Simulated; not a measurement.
The geometry has C3v symmetry (within 0.05 Å) and had no frequency check at the DFT level, so a distortion to lower symmetry isn't ruled out.

Species: Ga22N22H42 nanodot (charge 0, multiplicity 1).

The numbers are results of PBE-D3(BJ)/def2-SVP run with an electronic-structure code, not measurements. No frequencies were computed at this level.

Input:
```yaml
crystal:
  periodic: [false, false, false]
  atoms:
    - { symbol: Ga, position_ang: [-0.545465, -0.546691, -0.55672] }
    - { symbol: N, position_ang: [0.597061, 0.558849, 0.551173] }
    - { symbol: N, position_ang: [-1.719659, -1.690158, 0.543255] }
    - { symbol: N, position_ang: [-1.712001, 0.542233, -1.681701] }
    - { symbol: Ga, position_ang: [-0.56059, 1.7273, 1.683986] }
    - { symbol: N, position_ang: [0.572488, -1.688762, -1.705042] }
    - { symbol: Ga, position_ang: [1.706826, -0.557852, 1.692783] }
    - { symbol: Ga, position_ang: [1.721447, 1.691772, -0.543342] }
    - { symbol: Ga, position_ang: [-2.829916, -0.529214, 1.676884] }
    - { symbol: Ga, position_ang: [-2.825696, 1.70048, -0.553018] }
    - { symbol: N, position_ang: [-1.710477, 0.55752, 2.84818] }
    - { symbol: N, position_ang: [-1.681536, 2.7921, 0.578463] }
    - { symbol: Ga, position_ang: [-0.559161, -2.824253, 1.711672] }
    - { symbol: Ga, position_ang: [-0.534928, 1.722018, -2.799824] }
    - { symbol: N, position_ang: [0.589307, -1.671282, 2.826515] }
    - { symbol: N, position_ang: [0.587776, 2.821749, -1.705295] }
    - { symbol: Ga, position_ang: [1.718152, -2.823869, -0.533672] }
    - { symbol: Ga, position_ang: [1.668916, -0.540582, -2.826322] }
    - { symbol: N, position_ang: [2.840026, -1.679274, 0.591078] }
    - { symbol: N, position_ang: [2.82774, 0.554987, -1.677258] }
    - { symbol: N, position_ang: [-3.93832, 0.590298, 0.582843] }
    - { symbol: Ga, position_ang: [-2.837306, -2.837023, -0.552503] }
    - { symbol: Ga, position_ang: [-2.790284, -0.550473, -2.812599] }
    - { symbol: Ga, position_ang: [-0.54284, -2.829064, -2.816162] }
    - { symbol: Ga, position_ang: [-0.553251, -0.514739, 3.972366] }
    - { symbol: Ga, position_ang: [-0.535622, 3.949979, -0.556606] }
    - { symbol: N, position_ang: [0.561822, -3.968207, 0.57104] }
    - { symbol: N, position_ang: [0.56797, 0.550183, -3.927344] }
    - { symbol: N, position_ang: [0.588063, 2.832305, 2.822432] }
    - { symbol: N, position_ang: [2.839787, 0.580703, 2.858053] }
    - { symbol: N, position_ang: [2.882356, 2.833347, 0.554601] }
    - { symbol: Ga, position_ang: [3.967779, -0.555282, -0.54527] }
    - { symbol: N, position_ang: [-3.931683, -1.681112, -1.698559] }
    - { symbol: N, position_ang: [-1.661099, -3.960166, -1.655845] }
    - { symbol: N, position_ang: [-1.724219, -1.691906, -3.934905] }
    - { symbol: Ga, position_ang: [1.690715, 1.696199, 3.943903] }
    - { symbol: Ga, position_ang: [1.695562, 3.923891, 1.748294] }
    - { symbol: Ga, position_ang: [3.947289, 1.69543, 1.678738] }
    - { symbol: Ga, position_ang: [-5.094854, -0.540859, -0.548872] }
    - { symbol: Ga, position_ang: [-0.550623, -5.060592, -0.560006] }
    - { symbol: Ga, position_ang: [-0.539192, -0.546372, -5.064606] }
    - { symbol: N, position_ang: [0.608449, 0.59854, 5.110196] }
    - { symbol: N, position_ang: [0.574541, 5.079623, 0.559978] }
    - { symbol: N, position_ang: [5.10056, 0.561395, 0.585127] }
    - { symbol: H, position_ang: [-3.727399, -1.447616, 2.596532] }
    - { symbol: H, position_ang: [-3.689225, 2.590342, -1.458699] }
    - { symbol: H, position_ang: [-2.269655, 1.232823, 3.454058] }
    - { symbol: H, position_ang: [-2.251119, 3.424625, 1.200889] }
    - { symbol: H, position_ang: [-1.469584, -3.711671, 2.599073] }
    - { symbol: H, position_ang: [-1.444168, 2.583998, -3.752607] }
    - { symbol: H, position_ang: [1.180482, -2.28758, 3.403951] }
    - { symbol: H, position_ang: [1.177826, 3.446448, -2.334309] }
    - { symbol: H, position_ang: [2.59799, -3.723168, -1.461821] }
    - { symbol: H, position_ang: [2.578143, -1.509117, -3.719146] }
    - { symbol: H, position_ang: [3.487831, -2.298822, 1.167558] }
    - { symbol: H, position_ang: [3.438149, 1.174484, -2.293052] }
    - { symbol: H, position_ang: [-4.525124, 1.203668, 1.210553] }
    - { symbol: H, position_ang: [-3.703497, -3.703801, 0.340753] }
    - { symbol: H, position_ang: [-3.73737, 0.325309, -3.718694] }
    - { symbol: H, position_ang: [0.324551, -3.730961, -3.739974] }
    - { symbol: H, position_ang: [-1.476367, -1.458054, 4.869757] }
    - { symbol: H, position_ang: [-1.445905, 4.833945, -1.50091] }
    - { symbol: H, position_ang: [1.208801, -4.557821, 1.176887] }
    - { symbol: H, position_ang: [1.175064, 1.16303, -4.560239] }
    - { symbol: H, position_ang: [-0.044157, 3.443833, 3.428117] }
    - { symbol: H, position_ang: [3.425093, -0.074078, 3.510915] }
    - { symbol: H, position_ang: [3.467861, 3.463096, -0.041633] }
    - { symbol: H, position_ang: [4.848403, -1.430696, -1.45828] }
    - { symbol: H, position_ang: [-4.541766, -2.292223, -2.285415] }
    - { symbol: H, position_ang: [-2.28685, -4.537376, -2.280103] }
    - { symbol: H, position_ang: [-2.287482, -2.260398, -4.562793] }
    - { symbol: H, position_ang: [2.591541, 2.644646, 4.862522] }
    - { symbol: H, position_ang: [2.648072, 4.878734, 2.583662] }
    - { symbol: H, position_ang: [4.862707, 2.595999, 2.599993] }
    - { symbol: H, position_ang: [-5.987194, 0.385847, -1.493847] }
    - { symbol: H, position_ang: [-5.990301, -1.462946, 0.339546] }
    - { symbol: H, position_ang: [0.333596, -5.951211, -1.481619] }
    - { symbol: H, position_ang: [-1.467552, -5.982485, 0.369934] }
    - { symbol: H, position_ang: [0.342758, -1.483455, -5.98975] }
    - { symbol: H, position_ang: [-1.450209, 0.349473, -5.987746] }
    - { symbol: H, position_ang: [-0.048278, 1.155514, 5.774981] }
    - { symbol: H, position_ang: [1.200821, -0.048204, 5.736872] }
    - { symbol: H, position_ang: [0.006154, 5.731265, 1.199432] }
    - { symbol: H, position_ang: [1.178996, 5.700669, -0.059184] }
    - { symbol: H, position_ang: [5.710478, -0.041825, 1.174607] }
    - { symbol: H, position_ang: [5.682539, 1.185028, -0.019783] }
basis:
  gaussian: { orbitals: def2-svp }
hamiltonian:
  xc: pbe
  dispersion: d3bj
relax:
  max_steps: 150
  f_tol: 0.02
scf:
  lower_state_search: "off"
```

Output:

```
Functional definition: PBE
these checks for a lower state are left out or cut short: stability, starts, cluster_reference, orbital_swaps, neighbouring_geometries, increment
14030 factors; their error is unknown
mean field evaluation 1: about -1185263.0857 eV, gradient 3.1e2 eV
mean field evaluation 2: about -1183863.4757 eV, gradient 7.3e2 eV
mean field evaluation 4: about -1185072.1778 eV, gradient 3.0e2 eV
mean field evaluation 8: about -1185432.6017 eV, gradient 2.7e-2 eV
mean field -1185431.89933998 eV, -43563.8187861436 hartree, gradient 2.6e-6 eV, S^2 0.000000; 0 other end points of the search recorded, 0 dependent functions left out
reference -1185431.89946461 eV, -43563.8187907237 hartree; 439, 439 occupied and 783, 783 virtual orbitals, 14030 factors
relax step   1: F+E_penalty+E_count = -1185438.22602453 eV  Δ(F+E_penalty+E_count) = +0.000e0 eV  max|allowed force component| = 2.466e0 eV/Å  Δτ_max = 0.0000 Å  (36 SCF iters, accepted)
these checks for a lower state are left out or cut short: stability, starts, cluster_reference, orbital_swaps, neighbouring_geometries, increment
14030 factors; their error is unknown
mean field evaluation 16: about -1185436.9998 eV, gradient 7.4e-2 eV
mean field -1185436.31446704 eV, -43563.9810390703 hartree, gradient 1.7e-6 eV, S^2 0.000000; 0 other end points of the search recorded, 0 dependent functions left out
reference -1185436.31459171 eV, -43563.9810436518 hartree; 439, 439 occupied and 783, 783 virtual orbitals, 14030 factors
relax step   2: F+E_penalty+E_count = -1185442.53269141 eV  Δ(F+E_penalty+E_count) = -4.307e0 eV  max|allowed force component| = 1.033e0 eV/Å  Δτ_max = 0.1975 Å  (27 SCF iters, accepted)
these checks for a lower state are left out or cut short: stability, starts, cluster_reference, orbital_swaps, neighbouring_geometries, increment
14030 factors; their error is unknown
mean field -1185436.65753770 eV, -43563.9936466844 hartree, gradient 2.1e-6 eV, S^2 0.000000; 0 other end points of the search recorded, 0 dependent functions left out
reference -1185436.65766293 eV, -43563.9936512866 hartree; 439, 439 occupied and 783, 783 virtual orbitals, 14030 factors
relax step   3: F+E_penalty+E_count = -1185442.82450756 eV  Δ(F+E_penalty+E_count) = -2.918e-1 eV  max|allowed force component| = 6.403e-1 eV/Å  Δτ_max = 0.2000 Å  (26 SCF iters, accepted)
these checks for a lower state are left out or cut short: stability, starts, cluster_reference, orbital_swaps, neighbouring_geometries, increment
14030 factors; their error is unknown
mean field evaluation 32: about -1185436.9553 eV, gradient 5.9e-1 eV
mean field -1185436.95747045 eV, -43564.0046690099 hartree, gradient 2.0e-6 eV, S^2 0.000000; 0 other end points of the search recorded, 0 dependent functions left out
reference -1185436.95759634 eV, -43564.0046736362 hartree; 439, 439 occupied and 783, 783 virtual orbitals, 14030 factors
relax step   4: F+E_penalty+E_count = -1185443.10037562 eV  Δ(F+E_penalty+E_count) = -2.759e-1 eV  max|allowed force component| = 1.645e-1 eV/Å  Δτ_max = 0.0989 Å  (22 SCF iters, accepted)
these checks for a lower state are left out or cut short: stability, starts, cluster_reference, orbital_swaps, neighbouring_geometries, increment
14030 factors; their error is unknown
mean field -1185436.96119307 eV, -43564.0048058137 hartree, gradient 2.2e-6 eV, S^2 0.000000; 0 other end points of the search recorded, 0 dependent functions left out
reference -1185436.96131874 eV, -43564.0048104319 hartree; 439, 439 occupied and 783, 783 virtual orbitals, 14030 factors
relax step   5: F+E_penalty+E_count = -1185443.11810961 eV  Δ(F+E_penalty+E_count) = -1.773e-2 eV  max|allowed force component| = 1.842e-2 eV/Å  Δτ_max = 0.0377 Å  (21 SCF iters, accepted)
Total energy: -1185443.11823527 eV, -43564.2310729411 hartree
Atom 0 at    -0.607414    -0.610290    -0.608448 Å, force    -0.010281    -0.006933    -0.010575 eV/Å
Atom 1 at     0.577669     0.572484     0.573529 Å, force    -0.015895    -0.015077    -0.013983 eV/Å
Atom 2 at    -1.701293    -1.698370     0.587231 Å, force     0.011636     0.011336    -0.003954 eV/Å
Atom 3 at    -1.696843     0.585265    -1.701410 Å, force     0.011922    -0.005900     0.011243 eV/Å
Atom 4 at    -0.557847     1.680432     1.677075 Å, force     0.010245     0.001722     0.001220 eV/Å
Atom 5 at     0.585943    -1.704833    -1.698698 Å, force    -0.006897     0.008702     0.012056 eV/Å
Atom 6 at     1.681315    -0.564468     1.679664 Å, force     0.001360     0.010507     0.003841 eV/Å
Atom 7 at     1.684835     1.674252    -0.564088 Å, force     0.001988     0.004662     0.010802 eV/Å
Atom 8 at    -2.912450    -0.660933     1.717838 Å, force    -0.010217    -0.001682     0.002174 eV/Å
Atom 9 at    -2.907880     1.720641    -0.668966 Å, force    -0.010166     0.001371    -0.002532 eV/Å
Atom 10 at    -1.636975     0.543714     2.824142 Å, force     0.006595    -0.002517     0.002602 eV/Å
Atom 11 at    -1.632948     2.827057     0.536186 Å, force     0.005398     0.002143    -0.004090 eV/Å
Atom 12 at    -0.668947    -2.911242     1.720422 Å, force    -0.000814    -0.009326     0.001561 eV/Å
Atom 13 at    -0.660372     1.713796    -2.915062 Å, force     0.000401     0.001286    -0.008448 eV/Å
Atom 14 at     0.540054    -1.638969     2.826509 Å, force    -0.002723     0.004855     0.000623 eV/Å
Atom 15 at     0.547784     2.820589    -1.643142 Å, force    -0.003748     0.001376     0.006019 eV/Å
Atom 16 at     1.715755    -2.918196    -0.662953 Å, force     0.001256    -0.007984     0.000983 eV/Å
Atom 17 at     1.719886    -0.674337    -2.912221 Å, force     0.002415     0.002264    -0.009150 eV/Å
Atom 18 at     2.825359    -1.645146     0.542042 Å, force    -0.000066     0.005648    -0.003080 eV/Å
Atom 19 at     2.829137     0.531977    -1.640142 Å, force     0.002706    -0.006506     0.005643 eV/Å
Atom 20 at    -3.900833     0.545287     0.537878 Å, force    -0.011547     0.016331     0.015693 eV/Å
Atom 21 at    -2.897663    -2.891769    -0.501581 Å, force    -0.005041    -0.005974    -0.002580 eV/Å
Atom 22 at    -2.892951    -0.503611    -2.895094 Å, force    -0.006742    -0.000126    -0.002371 eV/Å
Atom 23 at    -0.506462    -2.897958    -2.891900 Å, force    -0.001967    -0.006301    -0.008968 eV/Å
Atom 24 at    -0.668024    -0.665902     4.020549 Å, force     0.007376     0.011052     0.013743 eV/Å
Atom 25 at    -0.660708     4.018648    -0.675326 Å, force     0.007969     0.013364     0.007224 eV/Å
Atom 26 at     0.535006    -3.905566     0.543182 Å, force     0.018417    -0.009199     0.016294 eV/Å
Atom 27 at     0.543619     0.532371    -3.904395 Å, force     0.016833     0.017398    -0.010363 eV/Å
Atom 28 at     0.645896     2.821653     2.818020 Å, force    -0.005396    -0.001570    -0.001112 eV/Å
Atom 29 at     2.825519     0.637581     2.819940 Å, force    -0.001334    -0.004655    -0.002224 eV/Å
Atom 30 at     2.827624     2.817271     0.636837 Å, force     0.000650    -0.003966    -0.005159 eV/Å
Atom 31 at     4.022348    -0.678833    -0.668528 Å, force     0.012038     0.010489     0.008155 eV/Å
Atom 32 at    -3.918109    -1.642014    -1.644646 Å, force     0.013494    -0.001548    -0.000976 eV/Å
Atom 33 at    -1.649751    -3.917612    -1.641753 Å, force    -0.000846     0.012187    -0.001118 eV/Å
Atom 34 at    -1.645668    -1.647892    -3.916698 Å, force    -0.000080    -0.002598     0.014276 eV/Å
Atom 35 at     1.803233     1.798063     4.053573 Å, force    -0.008256    -0.006120    -0.010504 eV/Å
Atom 36 at     1.804918     4.054389     1.793324 Å, force    -0.005662    -0.009984    -0.005129 eV/Å
Atom 37 at     4.062134     1.793284     1.794944 Å, force    -0.011381    -0.011369    -0.006660 eV/Å
Atom 38 at    -5.233750    -0.560817    -0.570002 Å, force     0.016234    -0.014582    -0.015712 eV/Å
Atom 39 at    -0.574651    -5.235988    -0.564330 Å, force    -0.014202     0.017002    -0.012853 eV/Å
Atom 40 at    -0.566215    -0.574723    -5.234911 Å, force    -0.013077    -0.013762     0.016426 eV/Å
Atom 41 at     0.581806     0.581717     5.067717 Å, force     0.012774     0.005829    -0.010307 eV/Å
Atom 42 at     0.587274     5.067033     0.572320 Å, force     0.012324    -0.008083     0.008735 eV/Å
Atom 43 at     5.072837     0.571818     0.575239 Å, force    -0.011691     0.011157     0.012327 eV/Å
Atom 44 at    -3.766559    -1.427387     2.800928 Å, force    -0.002709     0.004211    -0.006245 eV/Å
Atom 45 at    -3.756796     2.804514    -1.440162 Å, force    -0.003033    -0.006887     0.005213 eV/Å
Atom 46 at    -2.281450     1.111542     3.395943 Å, force    -0.004916    -0.000767     0.002487 eV/Å
Atom 47 at    -2.277369     3.401012     1.101894 Å, force    -0.005114     0.002624    -0.001483 eV/Å
Atom 48 at    -1.438846    -3.760312     2.804907 Å, force     0.003422    -0.004135    -0.005783 eV/Å
Atom 49 at    -1.425939     2.798206    -3.767933 Å, force     0.001604    -0.005689    -0.005035 eV/Å
Atom 50 at     1.105362    -2.285335     3.398650 Å, force    -0.001753    -0.004730     0.003902 eV/Å
Atom 51 at     1.114927     3.390598    -2.289751 Å, force    -0.000964     0.003604    -0.005302 eV/Å
Atom 52 at     2.799353    -3.771323    -1.429336 Å, force    -0.006460    -0.005564     0.001217 eV/Å
Atom 53 at     2.802029    -1.446964    -3.761818 Å, force    -0.005846     0.004498    -0.004103 eV/Å
Atom 54 at     3.395871    -2.291153     1.109364 Å, force     0.003920    -0.005520    -0.001319 eV/Å
Atom 55 at     3.401421     1.097110    -2.286527 Å, force     0.004231    -0.002204    -0.005291 eV/Å
Atom 56 at    -4.526685     1.127433     1.116862 Å, force     0.002973     0.001009     0.003154 eV/Å
Atom 57 at    -3.815323    -3.805823     0.403249 Å, force    -0.004347    -0.003526    -0.000969 eV/Å
Atom 58 at    -3.808068     0.401686    -3.811143 Å, force    -0.003931    -0.001337    -0.005452 eV/Å
Atom 59 at     0.393736    -3.817750    -3.808527 Å, force     0.000332    -0.002924    -0.002047 eV/Å
Atom 60 at    -1.481030    -1.474395     5.095818 Å, force     0.005798     0.004989    -0.004910 eV/Å
Atom 61 at    -1.468777     5.092860    -1.490201 Å, force     0.004371    -0.004889     0.007517 eV/Å
Atom 62 at     1.114242    -4.531779     1.124675 Å, force     0.000916     0.000107     0.000932 eV/Å
Atom 63 at     1.124951     1.111608    -4.530778 Å, force     0.001307     0.000189     0.000825 eV/Å
Atom 64 at     0.044250     3.415999     3.411436 Å, force     0.005147    -0.000980    -0.001577 eV/Å
Atom 65 at     3.417870     0.034474     3.413907 Å, force    -0.000750     0.006819    -0.001690 eV/Å
Atom 66 at     3.421110     3.409318     0.033017 Å, force    -0.000844    -0.000666     0.005265 eV/Å
Atom 67 at     5.095402    -1.494461    -1.477165 Å, force    -0.004018     0.006666     0.003613 eV/Å
Atom 68 at    -4.520082    -2.236565    -2.238267 Å, force    -0.016421     0.002444     0.000799 eV/Å
Atom 69 at    -2.244912    -4.517910    -2.236442 Å, force     0.000630    -0.017245     0.002561 eV/Å
Atom 70 at    -2.241390    -2.242333    -4.516705 Å, force     0.002910     0.001374    -0.016902 eV/Å
Atom 71 at     2.669790     2.665432     5.047303 Å, force     0.008809     0.006949    -0.001919 eV/Å
Atom 72 at     2.672082     5.048802     2.659366 Å, force     0.008171    -0.001919     0.007063 eV/Å
Atom 73 at     5.058735     2.657693     2.661239 Å, force    -0.003016     0.008356     0.006886 eV/Å
Atom 74 at    -5.991326     0.460287    -1.520526 Å, force    -0.005535     0.003914     0.003872 eV/Å
Atom 75 at    -5.999922    -1.507136     0.448514 Å, force    -0.004714     0.004714     0.005372 eV/Å
Atom 76 at     0.443581    -5.999201    -1.513412 Å, force     0.004395    -0.004878     0.004494 eV/Å
Atom 77 at    -1.523921    -5.996325     0.455847 Å, force     0.003803    -0.005536     0.003793 eV/Å
Atom 78 at     0.452467    -1.526130    -5.994647 Å, force     0.002734     0.003619    -0.006106 eV/Å
Atom 79 at    -1.513148     0.445447    -5.998276 Å, force     0.004846     0.003593    -0.005190 eV/Å
Atom 80 at     0.002188     1.147836     5.706682 Å, force    -0.000067    -0.002814    -0.000526 eV/Å
Atom 81 at     1.145911     0.000897     5.707505 Å, force    -0.005647     0.001050    -0.001688 eV/Å
Atom 82 at     0.006731     5.707731     1.135509 Å, force     0.000536     0.000019    -0.002058 eV/Å
Atom 83 at     1.153415     5.704965    -0.008455 Å, force    -0.004701     0.000061    -0.000356 eV/Å
Atom 84 at     5.714784    -0.006249     1.139604 Å, force    -0.001403    -0.001428    -0.004036 eV/Å
Atom 85 at     5.709698     1.135660    -0.008941 Å, force    -0.000667    -0.002087     0.001237 eV/Å
Dipole moment:     2.738540     2.732724     2.731382 e Å
Checks for a lower state left out: stability, starts, cluster_reference, orbital_swaps, neighbouring_geometries, increment
```

Cost: roughly 50 core-minutes.
